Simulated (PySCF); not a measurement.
Isomers of C5H7B. The calculation used PBE0-D3(BJ)/def2-SVP geometry optimisation, gas phase (PySCF). Energies are electronic, without zero-point or thermal terms, for one conformer each. No frequencies were run at this level. Point groups hold within 0.08 Å.

Problem. Order them by energy at this level, lowest first, and give relative energies in kcal/mol.
A. `[BH2:1][C:2]1=[CH:3][C:4]/1=[CH:5]/[CH3:6]` with H–B1–C2–C3 -103° and 80°
B. `CC#CC(=C)B`
C. `[CH:1]#[C:2][C:3](=[CH2:4])[BH:5][CH3:6]` with C2–C3–B5–C6 0°

Solution. C (0.0), B (6.6), A (21.1).

As drawn, the lowest has a C≡C bond, which the highest lacks; the highest has a three-membered ring, which the lowest lacks.

```tsv
SMILES	E (Eh)	E rel (kcal/mol)	dipole (D)	point group	A, B, C (MHz)
C#CC(=C)BC	-219.06863	0.0	0.31	–	4296, 3169, 1844
BC(=C)C#CC	-219.05808	6.6	1.36	–	9631, 1751, 1496
BC1=CC/1=C/C	-219.03498	21.1	1.18	–	6217, 2710, 1939
```

Problem. How do the relative energies change in single points at B3LYP/pcSseg-1 (no added dispersion term) on the same geometries?

Solution. 
| SMILES | PBE0-D3(BJ)/def2-SVP (kcal/mol) | B3LYP/pcSseg-1 (kcal/mol) | shift |
| --- | --- | --- | --- |
| C#CC(=C)BC | 0.0 | 0.0 | 0.0 |
| BC(=C)C#CC | 6.6 | 6.6 | 0.0 |
| BC1=CC/1=C/C | 21.1 | 29.1 | +8.0 |

Each column counts from its own lowest isomer. The order is unchanged; the largest shift is 8.0 kcal/mol.

Wall-clock times with 13 atoms in the input: B3LYP/pcSseg-1 NMR shielding (3 runs), 10 to 11 s each; PBE0-D3(BJ)/def2-SVP geometry optimisation (3 runs), 37 to 64 s each. They ran on one thread of Arm Neoverse V1. Each time covers all that its run computed. The hosts were shared with other jobs, which can slow a run.
